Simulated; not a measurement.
Polarisabilities and homonuclear dispersion coefficients (atomic units). Calculated with a radial shooting solver on a logarithmic mesh with Libxc functionals: scalar-relativistic Kohn-Sham, LDA (Slater exchange, Perdew-Wang correlation), spin-polarised, spherical densities, finite nucleus; open shells are filled with parallel spins first (spin-orbit coupling, left out, can overturn this in heavy ions); Fermi nuclear charge, rms radius of each element as measured or else 0.836 A^(1/3) + 0.57 fm. Response by self-consistent Sternheimer equations with the Hartree and adiabatic LDA kernel, the relativistic mass of each level held fixed and spin-orbit coupling left out. For heavy and open-shell atoms this level of theory can miss by tens of per cent. "Uncoupled" leaves out the induced potential. Quadrupole and octupole values are given only where no p, d or f shell is open.

Be: configuration [He] 2s2; alpha1 (bohr^3) 43.78; alpha1, uncoupled 80.52; alpha2 (bohr^5) 369.7; alpha3 (bohr^7) 5891; C6 263.7; C8 13540; recommended alpha1 37.74 +/- 0.03
Sg+: configuration [Rn] 5f14 6d3 7s2; alpha1 (bohr^3) 34.99; alpha1, uncoupled 66.77; C6 377.8
U: configuration [Rn] 5f3 6d1 7s2; alpha1 (bohr^3) 145.8; alpha1, uncoupled 294.5; recommended alpha1 129 +/- 17
Ca: configuration [Ar] 4s2; alpha1 (bohr^3) 146.5; alpha1, uncoupled 271.8; alpha2 (bohr^5) 3204; alpha3 (bohr^7) 70860; C6 1953; C8 215900; recommended alpha1 160.8 +/- 4
Co: configuration [Ar] 3d7 4s2; alpha1 (bohr^3) 49.20; alpha1, uncoupled 89.60; C6 405.7; recommended alpha1 55 +/- 4
Bh: configuration [Rn] 5f14 6d5 7s2; alpha1 (bohr^3) 51.93; alpha1, uncoupled 108.3; C6 663.9; recommended alpha1 38 +/- 4
Lr+: configuration [Rn] 5f14 7s2; alpha1 (bohr^3) 45.87; alpha1, uncoupled 79.48; alpha2 (bohr^5) 640.3; alpha3 (bohr^7) 6281; C6 466.9; C8 26790
Sc2+: configuration [Ar] 3d1; alpha1 (bohr^3) 5.035; alpha1, uncoupled 6.571; C6 14.87

Recommended values: Schwerdtfeger and Nagle, table of static dipole polarisabilities (2023 update), measured or computed.

Time and hardware: 8 timed runs behind this took 0.19 to 2.7 s of wall time each (median 1.7 s), on one thread (processor not recorded).
